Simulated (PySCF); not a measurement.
Static response to an electric field

Compound: Ag(CO)(CN), C2AgNO (singlet state).
Cartesian coordinates in Å at the PBE0-D3(BJ)/def2-SVP level; atoms count from 1:
```
atom  x, y, z in Å
Ag1    0.0015   -0.0011    0.0042
C2     0.1146    0.0870    2.0314
O3     0.1766    0.1321    3.1531
C4    -0.1122   -0.0872   -2.0137
N5    -0.1805   -0.1308   -3.1750
```

Level: CAM-B3LYP/def2-SVPD (PySCF), static field, nuclei fixed, core orbitals frozen in the response. The polarisability tensor in these axes (au):

```
x   39.31  0.10  2.50
y    0.10 39.24  1.82
z    2.50  1.82 83.36
```

Task: Give the principal values, the mean and the anisotropy Δα = √{½[(α1 − α2)² + (α2 − α3)² + (α1 − α3)²]}.

Result: Principal values 39.16, 39.16 and 83.57 au; mean 53.97 au = 8.00 Å³ = 8.90 × 10⁻⁴⁰ C²·m²/J; Δα = 44.41 au (82 % of the mean).

Task: What is the dipole moment, and where does it point?

Result: (0.47, 0.35, 8.33) D, 8.35 D in size, pointing from the negative to the positive side. Measured along this direction, the outermost atoms are N5 at the negative end and O3 at the positive end.

Task: What depolarisation ratio follows for Rayleigh scattering of linearly polarised light, taking the static tensor?

Result: ρ = 3Δα²/(45ᾱ² + 4Δα²) = 5916.2/(131063 + 7888.3) = 0.0426.

Task: Estimate the molar refractivity from the static electronic polarisability.

Result: Lorentz–Lorenz: R = (4π/3)N_A α = 2.5225 cm³/(mol·Å³) × 8.00 Å³ = 20.2 cm³/mol, in the limit of long wavelengths.

Task: Form Σ f/ω² (atomic units) for the 10 lowest TDDFT singlets, given as eV and f, and set it beside the mean polarisability, which is this sum over all singlets: 4.82, 0.0355; 4.82, 0.0355; 5.30, 0.0000; 5.35, 0.0000; 5.35, 0.0000; 5.88, 0.2049; 6.47, 0.0000; 6.47, 0.0000; 6.52, 0.0035; 6.52, 0.0035.

Result: They add up to 6.78 au, 12.6 % of the 53.97 au; the largest single term is 4.39 au, from the state at 5.88 eV. Terms in order: 1.13, 1.13, 0.00, 0.00, 0.00, 4.39, 0.00, 0.00, 0.06, 0.06 au. Higher excitations give the rest. The strengths listed sum to 0.283.

Task: In a dilute gas of rigid molecules at 273 K, how does the orientational term μ²/3kT compare with the electronic polarisability?

Result: In Gaussian units μ²/3kT = 617.22 Å³ against 8.00 Å³, a ratio of 77.18; the Debye molar polarisation (4π/3)N_A(α + μ²/3kT) is 1577.1 cm³/mol, leaving out the vibrational part.

Task: Find the Langevin capture rate constant for NH4+ (18.034 u) meeting this molecule (160.903 u), k = 2.342 × 10⁻⁹ cm³/s × √(α in Å³ / reduced mass in u).

Result: The reduced mass is 16.22 u, so k = 1.64 × 10⁻⁹ cm³/s. The formula leaves out the permanent dipole, which adds to the capture rate.

Geometry: PBE0-D3(BJ)/def2-SVP; no solvent, vibrations or thermal averaging. Atoms past krypton carry effective core potentials; spin–orbit coupling is left out.

These values come from a run that also computed excited states and ΔSCF ions. The run took 45 s wall on one thread of an Arm Neoverse V2 (shared host).
